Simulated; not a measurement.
`F[B@-]1(Cl)[NH2+][B@@-](F)(Cl)[NH2+]1`. Charge 0, multiplicity 1.

Z-matrix (Å, degrees):
```
B
N 1 1.593
Cl 1 1.820 2 112.2
N 1 1.593 2 91.9 3 115.0
F 1 1.359 2 111.3 3 -131.2
B 2 1.593 1 88.0 3 -116.2
H 2 1.015 1 113.6 3 128.8
H 2 1.012 1 115.4 3 1.1
H 4 1.012 1 115.4 2 -116.1
H 4 1.015 1 113.6 2 116.2
F 6 1.359 2 111.3 1 -112.6
Cl 6 1.820 2 112.2 1 116.2
```

Problem. What are the harmonic wavenumbers in cm⁻¹ at PBE0-D4/def2-TZVP (finite differences of forces, unscaled)? (Estimate.)

Solution. The calculation gave: 45, 158, 221, 233, 284, 332, 368, 390, 445, 475, 570, 701, 722, 755, 773, 816, 947, 948, 986, 1034, 1049, 1106, 1256, 1261, 1586, 1605, 3528, 3530, 3618, 3618.

Problem. Is this a minimum?

Solution. Yes, all 30 modes are real.

Problem. Give the ideal-gas thermochemistry at 298.15 K and 1 bar (rigid rotor, harmonic oscillator; point group C2v, symmetry number 2).

Solution. Zero-point energy 199.6 kJ/mol; H(298) − E = 223.7 kJ/mol; entropy 375.4 J/(mol·K), of which translation 172.4, rotation 118.5, vibration 84.5; G(298) − E = 111.7 kJ/mol. Modes under 100 cm⁻¹ are hindered rotations or soft bends, so the harmonic entropy is rough.

Problem. Rotational constants (cm⁻¹)?

Solution. 0.06993, 0.03259, 0.02552.

Wall-clock times of runs on this molecule (12 atoms): PBE0-D4/def2-TZVP relaxation, 51 s; PBE0-D4/def2-TZVP vibrational analysis, 9.1 min. They ran on 4 threads of Arm Neoverse V1. The hosts were shared with other jobs. The program was a development build.
